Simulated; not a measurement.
The numbers below are computed, except where a source is named.
Neutral niobium, configuration [Kr] 4d4 5s1.

Code: a radial shooting solver on a logarithmic mesh with Libxc functionals. Model: scalar-relativistic Kohn-Sham, PBE, spin-unpolarised, spherical densities, point nucleus.

Energy parts (eV):
part                       energy
total                 -103936.941
kinetic                107017.088
electron-nucleus      -250405.424
Hartree                 42680.452
exchange-correlation    -3229.057

Orbitals (lengths in bohr, moments of r in powers of bohr; <r^-3> diverges for s and p1/2; r(max) is where P^2 peaks):
orbital  occ.  eigenvalue (eV)   r(max)     <r^2>  <r^-3>
1s          2        -18808.59  0.02349  0.001757       -
2s          2        -2630.845   0.1332   0.02944       -
2p          6        -2349.075   0.1064   0.02318    2346
3s          2        -438.9530   0.3956    0.2251       -
3p          6        -346.8418   0.3894    0.2314   383.9
3d         10        -196.2909   0.3346    0.2261   50.49
4s          2         -58.3939    1.032     1.525       -
4p          6         -34.5211    1.124     1.952   51.98
5s          1          -3.9821    3.082     16.01       -
4d          4          -3.0404    1.496     6.277   2.786

The highest occupied level is 4d at -3.040 eV. Summed over all electrons, <r^2> = 60.18 bohr^2, which gives a Langevin (diamagnetic) susceptibility term of -47.7 x 10^-6 cm^3/mol. The density falls to 0.001 e/bohr^3 at r = 4.83 bohr.

Run on one thread of a shared host, so times are rough (Arm Neoverse N1): 0.16 s of CPU time, 0.16 s wall, 14 iterations on 2725 mesh points.
